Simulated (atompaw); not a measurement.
PBE PAW (atompaw) dataset for silver, scalar-relativistic all-electron reference.

```json
{
 "Element": "silver",
 "Generator": "atompaw 4.2.0.5",
 "Type": "PAW",
 "Functional": "PBE",
 "Relativity": "scalar-relativistic",
 "Frozen core": "[Kr]",
 "Valence charge": "11",
 "Reference configuration": "4d8 5s0 5p0 (charge +3)",
 "Partial waves": "5s (bound, empty): rc 2.60 bohr; 5s channel at -1.6 Ry: rc 2.20 bohr; 5p (bound, empty): rc 2.60 bohr; 5p channel at -0.65 Ry: rc 2.60 bohr; 4d (bound): rc 2.60 bohr; 4d channel at -2.2 Ry: rc 1.70 bohr",
 "Local potential": "troulliermartins scheme with l = 3 at -0.5 Ry, radius 2.40 bohr",
 "Core correction": "smooth core density matched at 2.15 bohr",
 "Augmentation charge": "besselshape compensation charge, radius 2.20 bohr; PAW radius 2.60 bohr; waves and projectors: custom rrkj vanderbiltortho"
}
```

All-electron outer shells of the reference configuration (PBE, scalar-relativistic, ld1.x):

```csv
shell,level (eV),outermost node (bohr),outermost maximum (bohr)
4p,-96.84,0.44,0.87
4d,-43.74,0.43,1.01
5s,-31.44,1.08,2.09
5p,-23.71,1.20,2.43
```

Problem. Does this generation succeed?

Solution. No. atompaw 4.2.0.5 stopped with "atompaw: The overlap operator has at least one negative eigenvalue!": the overlap operator built from these waves and projectors is not positive definite.

Time and hardware: the atompaw run behind this lasted 2 s of wall time on one thread (processor not recorded).
